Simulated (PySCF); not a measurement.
Identify the unknown among the candidates.

| technique | computed result |
| --- | --- |
| UV, first state | lowest singlet excitation: 6.65 eV (186 nm, f = 0.019) [TDDFT PBE0/def2-SVPD] |
| UV, strongest line | among the 8 lowest singlet transitions: S5 at 7.41 eV (167 nm, f = 0.089) [TDDFT PBE0/def2-SVPD] |
| Rotational structure | rotational constants A, B, C: 2.035, 0.754, 0.720 GHz [GFN2-xTB] |
| Triplet | lowest triplet excitation (Tamm–Dancoff): 6.01 eV [TDA PBE0/def2-SVPD] |
| 1H NMR | chemical shifts (computed TMS as zero) by class: 5.07 (2 H), 4.38 (2 H), 3.78 (3 H), 3.07 (2 H), 0.10 (2 H) ppm [GIAO PBE0/pcSseg-1] |
| Polarisability | 105.9 au [PBE0/def2-SVPD] |
| 13C NMR | chemical shifts (computed TMS as zero) by class: 54.1 (1 C), 31.3 (1 C), -8.4 (1 C) ppm [GIAO PBE0/pcSseg-1] |
| Dipole | 2.16 D [PBE0/def2-SVPD] |
| NMR, other nuclei | isotropic shieldings of nuclei other than C and H, by class: 334 (1 O), 366 (1 Si), 389 (1 Si), 934 (1 Cl) ppm [GIAO PBE0/pcSseg-1] |

Electronic properties: PySCF, gas phase, density fitting. Levels stand in brackets. One conformer (not necessarily the lowest) at the GFN2-xTB geometry, without solvent, vibrations or thermal averaging. NMR classes are plain means over equivalent atoms (diastereotopic ones count apart unless rotation or inversion swaps them), as if these changed places fast.

**Question.** Which candidate is it?
A. `CO[SiH2]C[SiH2]CCl`
B. `COC[SiH2][SiH2]CCl`
C. `O=C=C(C=O)C[SiH3]`
D. `ClCCO[SiH]1CCC1`

**Answer.** A. It is `CO[SiH2]C[SiH2]CCl`. Numbering: `[CH3:1][O:2][SiH2:3][CH2:4][SiH2:5][CH2:6][Cl:7]`. Its formula, C3H11ClOSi2, gives 0 degrees of unsaturation, so no ring and no π bond. 3 carbons fall into 3 classes; from least to most shielded: methoxy carbon [C1] (54.1 ppm), sp3 C–Cl carbon [C6] (31.3 ppm), sp3 carbon bound to silicon [C4] (-8.4 ppm). Hydrogen classes from least to most shielded: 2 H on an oxygen-bound silicon, Si3 (5.07 ppm), 2 H on an SiH2 silicon, Si5 (4.38 ppm), 3 H on a methoxy carbon, C1 (3.78 ppm), 2 H on an sp3 C–Cl carbon, C6 (3.07 ppm), 2 H on an sp3 carbon bound to silicon, C4 (0.10 ppm). The other shieldings belong to: 334 ppm, silyl ether oxygen [O2]; 366 ppm, oxygen-bound silicon [Si3]; 389 ppm, SiH2 silicon [Si5]; 934 ppm, alkyl chlorine [Cl7]. The optimised geometry has point group C1 and is an asymmetric top.

The others, at the same levels:
- `COC[SiH2][SiH2]CCl` fails: its computed 13C shifts are 65.0 (1 C), 62.6 (1 C), 31.9 (1 C) ppm, 1H shifts are 4.25 (2 H), 4.17 (2 H), 3.47 (3 H), 3.29 (2 H), 2.91 (2 H) ppm and rotational constant A is 3.117 GHz (against 2.035 GHz).
- `ClCCO[SiH]1CCC1` fails: it has 5 carbons where the 13C data count 3; its computed 13C shifts are 70.7 (1 C), 54.0 (1 C), 25.4 (2 C), 14.5 (1 C) ppm, 1H shifts are 5.54 (1 H), 4.16 (2 H), 3.67 (2 H), 1.88 (1 H), 1.72 (2 H), 1.59 (1 H), 1.51 (2 H) ppm and rotational constant A is 2.615 GHz (against 2.035 GHz).
- `O=C=C(C=O)C[SiH3]` fails: it has 6 hydrogens where the 1H data count 11; its computed 13C shifts are 210.5 (1 C), 186.2 (1 C), 49.4 (1 C), 4.1 (1 C) ppm, 1H shifts are 10.01 (1 H), 3.93 (3 H), 1.53 (2 H) ppm and rotational constant A is 2.749 GHz (against 2.035 GHz).

Each candidate is one conformer, not necessarily the lowest. Dipoles, sizes and rotational constants follow the conformer. The torsions of the flexible species, by atom-mapped SMILES:
- `[CH3:1][O:2][SiH2:3][CH2:4][SiH2:5][CH2:6][Cl:7]`: C1–O2–Si3–C4 177°, O2–Si3–C4–Si5 40°, Si3–C4–Si5–C6 49°, C4–Si5–C6–Cl7 57°
- `[CH3:1][O:2][CH2:3][SiH2:4][SiH2:5][CH2:6][Cl:7]`: C1–O2–C3–Si4 -173°, O2–C3–Si4–Si5 31°, C3–Si4–Si5–C6 163°, Si4–Si5–C6–Cl7 55°
- `[Cl:1][CH2:2][CH2:3][O:4][SiH:5]1[CH2:6][CH2:7][CH2:8]1`: Cl1–C2–C3–O4 69°, C2–C3–O4–Si5 -63°, C3–O4–Si5–C6 -176°
- `[O:1]=[C:2]=[C:3]([CH:4]=[O:5])[CH2:6][SiH3:7]`: C2–C3–C4–O5 179°, C2–C3–C6–Si7 -107°

Cost: 7 timed runs behind this (inputs of 13 to 19 atoms) took 18 s to 2.2 min of wall time each (median 56 s), on one thread of various Arm Neoverse and Intel Xeon processors (where recorded). Among them: PBE0/pcSseg-1 NMR shielding (4 runs, 13 to 19 atoms), 18 to 75 s each; TDDFT PBE0/def2-SVPD (18 atoms), 1.7 min. Each time covers all that its run computed. Some hosts were shared, so the times are rough.
